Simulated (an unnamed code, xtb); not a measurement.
C4H7FSe: which of two isomers lies lower

Structure X is `F[C@@H]1CCC[Se]1`, a singlet and structure Y is `F[C@@H]1CC[Se]C1`, a singlet. Both are isolated molecules in the gas phase, relaxed with PBE-D3(BJ)/def2-SVP; each stands in its lowest conformer found.

Energies in hartree; the thermal terms are from GFN2-xTB frequencies at re-optimised GFN2-xTB minima (ideal gas, soft modes damped towards free rotors, one conformer each, 298.15 K, 1 atm) and include the zero-point energy:

|  | X | Y |
| --- | --- | --- |
| E, CCSD(T)/def2-SVP | −2655.383510 | −2655.385353 |
| E, MP2/def2-SVP | −2655.306155 | −2655.307742 |
| E, MP2/def2-TZVPP | −2656.126702 | −2656.127919 |
| zero-point energy | 0.101688 | 0.101367 |
| H(298 K) − E | 0.108900 | 0.108570 |
| G(298 K) − E | 0.070526 | 0.070039 |

Task: Correct the CCSD(T) difference for the basis set by the MP2 change, then work out ΔE, ΔE₀, ΔH and ΔG for X → Y in kJ/mol (1 Eh = 2625.50 kJ/mol) and the equilibrium ratio [Y]/[X].

Result: 1. Differences Y − X: CCSD(T) −0.001843, MP2 in the small set −0.001587, MP2 in the large set −0.001217 Eh.
2. ΔE = −0.001843 + (−0.001217 − (−0.001587)) = −0.001473 Eh = −3.87 kJ/mol.
3. ΔE₀ = ΔE + ΔZPE = −0.001473 + (−0.000321) Eh = −4.71 kJ/mol.
4. ΔH = ΔE + (−0.000330) Eh = −4.73 kJ/mol.
5. ΔG = ΔE + (−0.000487) Eh = −5.15 kJ/mol, so ΔS = (ΔH − ΔG)/T = +1.4 J/(mol K).
6. kT = 0.9442 mEh, so K = [Y]/[X] = exp(−ΔG/kT) = exp(+2.08) ≈ 8.

Structure Y is favoured at this temperature. An error of 4 kJ/mol in ΔG would change K by a factor of 5. Mirror images and further conformers aren't counted.

As drawn, both hold the same kinds of bond in the same numbers.

Other levels gave ΔE = +3.2 (GFN2-xTB); +4.1 (HF/STO-3G, GFN2-xTB geometries); −1.7 (r2SCAN-D4/def2-SVP, GFN2-xTB geometries); +0.5 (PBE-D3(BJ)/def2-SVP); −11.0 (HF/def2-SVP); −4.2 (MP2/def2-SVP); −4.8 (CCSD(T)/def2-SVP) kJ/mol. The correlated steps freeze 14 core orbitals; the filled d shell of Se is correlated, in a basis made for valence electrons. Programs: unnamed code, xtb 6.7.1.

Wall times with 13 atoms in the input: unnamed code (10 runs), 0.2 to 30 s each. They ran on 4 threads of Arm Neoverse V1. Each time covers all that its run computed. The hosts were shared, and the unnamed code was a development build.
